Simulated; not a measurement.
Values are calculated unless marked as measured or tabulated.
Coulomb parameter of the 6d shell of neutral dubnium in the model configuration [Rn] 5f14 6d4 7s1, as a second difference U = [E(n + 0.25) + E(n - 0.25) - 2 E(n)] / (0.25)^2 with all orbitals relaxed. "Bare": the charge of the atom changes with n. "Screened": the 7s shell takes up the change at fixed total charge, which measures U(6d,6d) + U(7s,7s) - 2 U(6d,7s). Code: a radial shooting solver on a logarithmic mesh with Libxc functionals. Model: Dirac Kohn-Sham, LDA (Slater exchange, Perdew-Wang correlation), spin-unpolarised, spherical densities, point nucleus; open shells are shared between the two j in proportion to 2j + 1.

| case | configuration | E - E(n) (eV) |
|---|---|---|
| start | [Rn] 5f14 6d4 7s1 | 0.000 |
| bare +0.25 | [Rn] 5f14 6d4.25 7s1 | -0.505 |
| bare -0.25 | [Rn] 5f14 6d3.75 7s1 | 0.894 |
| screened +0.25 | [Rn] 5f14 6d4.25 7s0.75 | 0.910 |
| screened -0.25 | [Rn] 5f14 6d3.75 7s1.25 | -0.900 |

U(bare) = 6.229 eV, U(screened by 7s) = 0.155 eV. The step up makes a negative ion, whose loosely bound charge lowers the bare value.

Timing: 5 timed runs behind this took 0.2 to 0.21 s of wall time each (median 0.2 s), on one thread (processor not recorded).
